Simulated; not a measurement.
`C[N](C)[Ge][N](C)C`, 19 atoms. Charge 0, multiplicity 1. Correlated methods include outer-core shells of Ge, which these sets cover unevenly. Scalar relativity is left out up to krypton. Hardware: A = 2 threads of an AMD EPYC 7R13 on a shared host and a share of an NVIDIA H100 80 GB; B = 2 threads of an AMD EPYC 7R13 on a shared host. Correlated methods freeze the cores.

Give the basis size and wall time and peak host memory of each of these runs. RKS ωB97X-V/def2-TZVPP energy [A]; RKS PBE0-D4/def2-QZVPP energy [A]; RHF-MP2/def2-QZVPP energy [A]; RKS ωB97M-V/def2-SVP energy [B]; RKS CAM-B3LYP-D4/def2-TZVPP energy [A]; RHF-CCSD(T)/def2-TZVPP energy [A]; RKS revPBE-D4/def2-TZVPP energy [A]; RKS B2PLYP (frozen core)/def2-TZVPP energy [A]; direct RPA on PBE orbitals/def2-TZVPP energy [A]; RKS PBE0-D4/def2-SVP energy [B]; RHF-CCSD(T)/def2-SVP energy [A]; RKS PBE0-D4/def2-TZVP relaxation (6 steps) [A]. (An estimate is asked.)

Computed: Other jobs shared the machine, so times are rough.

| level | job | functions | wall time | peak host memory (GiB) |
| --- | --- | --- | --- | --- |
| RKS revPBE-D4/def2-TZVPP | energy [A] | 402 | 3.8 s | 0.91 |
| RKS PBE0-D4/def2-SVP | energy [B] | 176 | 4.9 s | 0.7 |
| RKS PBE0-D4/def2-QZVPP | energy [A] | 791 | 4.9 s | 1.3 |
| RKS CAM-B3LYP-D4/def2-TZVPP | energy [A] | 402 | 7 s | 0.92 |
| RKS ωB97X-V/def2-TZVPP | energy [A] | 402 | 7.5 s | 1 |
| direct RPA on PBE orbitals/def2-TZVPP | energy [A] | 402 | 10 s | 1.9 |
| RHF-CCSD(T)/def2-SVP | energy [A] | 176 | 11 s | 0.8 |
| RHF-MP2/def2-QZVPP | energy [A] | 791 | 13 s | 1.5 |
| RKS B2PLYP (frozen core)/def2-TZVPP | energy [A] | 402 | 16 s | 1.9 |
| RKS ωB97M-V/def2-SVP | energy [B] | 176 | 17 s | 0.88 |
| RKS PBE0-D4/def2-TZVP | relaxation (6 steps) [A] | 306 | 18 s | 0.97 |
| RHF-CCSD(T)/def2-TZVPP | energy [A] | 402 | 21 s | 1.8 |
